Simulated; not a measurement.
Results of a calculation; reference values are marked as such.
Species: Lr43+. Configuration: [Kr] 4d10 4f14.

Code: a radial shooting solver on a logarithmic mesh with Libxc functionals. Model: scalar-relativistic Kohn-Sham, LB94 model potential, spin-polarised, spherical densities, finite nucleus; Fermi nuclear charge, rms radius 5.95 fm (estimated from 0.836 A^(1/3) + 0.57 fm).

Energy parts (hartree):
kinetic: 45637.7616
electron-nucleus: -91098.9056
Hartree: 9492.8645
(The LB94 potential has no energy functional, so no total or exchange-correlation energy is given.)

Orbitals (lengths in bohr, moments of r in powers of bohr; r(90%) holds 90 % of the orbital's charge):
orbital  occ.  eigenvalue (hartree)  r(90%)  <1/r>
1s          2             -5727.767  0.0214  153.2
2s          2             -1169.584  0.0752  36.21
2p          6             -938.9440  0.0759  28.05
3s          2             -348.4013   0.182  13.18
3p          6             -285.8673   0.195  10.95
3d         10             -241.1227   0.184  10.01
4s          2             -134.4305   0.375  5.839
4p          6             -113.8308   0.412  4.975
4d         10             -96.60896   0.430  4.514
4f         14             -79.84138   0.420  4.209

The highest occupied level is 4f at -2172.6 eV. Summed over all electrons, <r^2> = 3.276 bohr^2, which gives a Langevin (diamagnetic) susceptibility term of -2.59 x 10^-6 cm^3/mol. For comparison, the ionisation energy in NIST's Atomic Spectra Database is 2010 eV (theoretical). In exact Kohn-Sham theory the highest level is minus the ionisation energy, but local and semilocal functionals leave it too shallow, through self-interaction and a potential that decays too fast; potentials with the right tail come closer. The density falls to 0.001 e/bohr^3 at r = 0.92 bohr. The electron density at the nucleus is 1.781e+07 e/bohr^3 (large components only).

Beside tabulated values, note that scalar-relativistic runs lack spin-orbit coupling.

The calculation behind this needed 0.3 s of wall time on one thread (processor not recorded).
